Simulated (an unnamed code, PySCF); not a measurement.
This PySCF input computes a PBE/def2-TZVPD energy for the lowest triplet of CF2, an excited state (the ground state is a singlet):

```python
from pyscf import gto, scf, dft

mol = gto.M(
    atom='''
    F    -1.12968485   -0.21998396    0.01408414
    C    -0.02344835    0.49606341    0.02044072
    F     1.14531708   -0.11072499   -0.02771129
    ''',
    basis='def2-tzvpd',
    charge=0,
    spin=2,
    verbose=4,
)

mf = dft.UKS(mol, xc='pbe').density_fit(auxbasis='def2-universal-jkfit')
mf.grids.level = 3
mf.conv_tol = 1e-9
mf.max_cycle = 100
mf.max_memory = 1500
mf.kernel()
if not mf.converged:
    mf = mf.newton()
    mf.kernel(mf.make_rdm1())
for _ in range(2):
    mo, _, stable, _ = mf.stability(return_status=True)
    if stable:
        break
    mf.kernel(mf.make_rdm1(mo, mf.mo_occ))
mf.analyze()
```

Task: Write the same calculation for the unnamed code and say what it gives.

Result: 
Unnamed-code input:
```yaml
crystal:
  periodic: [false, false, false]
  atoms:
    - {symbol: F, position_ang: [-1.12968485, -0.21998396, 0.01408414]}
    - {symbol: C, position_ang: [-0.02344835, 0.49606341, 0.02044072]}
    - {symbol: F, position_ang: [1.14531708, -0.11072499, -0.02771129]}
basis:
  gaussian:
    orbitals: def2-TZVPD
hamiltonian:
  xc: {name: PBE}
magnetization: {spin_polarized: true, initial_magnetization: 2}
output: {forces: true}
```
It gives -237.49548 Eh, and PySCF -237.49553 Eh, a difference of 0.06 mEh, from the treatment of integrals and grids.
